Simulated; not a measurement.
All-electron atom: the lawrencium ion Lr45+ in [Kr] 4d10 4f12. All-electron calculation, scalar-relativistic Kohn-Sham, PBEsol, spin-polarised, spherical densities, finite nucleus; open shells are filled with parallel spins first (spin-orbit coupling, left out, can overturn this in heavy ions); Fermi nuclear charge, rms radius 5.95 fm (estimated from 0.836 A^(1/3) + 0.57 fm). Program: a radial shooting solver on a logarithmic mesh with Libxc functionals.

Normalised radial functions P(r) = r R(r), r in bohr:

```
   r/bohr * 5s down (the largest magnitude, 1.57, reaches the edge; | marks zero)
  0.00092                             |   *
 0.001351                             |    *
 0.001983                             |     *
 0.002888                             |      *
  0.00424                             |      *
 0.006225                             |     *
 0.009067                             |   *
  0.01331                            *|
  0.01954                      *      |
  0.02846                   *         |
  0.04179                       *     |
  0.06135                             |     *
  0.08936                             |             *
   0.1312                             | *
   0.1926          *                  |
   0.2805                       *     |
   0.4118                             |                          *
   0.6046                             |                       *
   0.8806                             |    *
    1.293                             *
```

5s down (empty): eigenvalue -1964.8 eV, 4 radial nodes at r = 0.0123, 0.0524, 0.136, 0.301 bohr, <r> = 0.480 bohr, 90 % of the charge inside 0.667 bohr.

The calculation behind this took 0.21 s on one thread (processor not recorded).
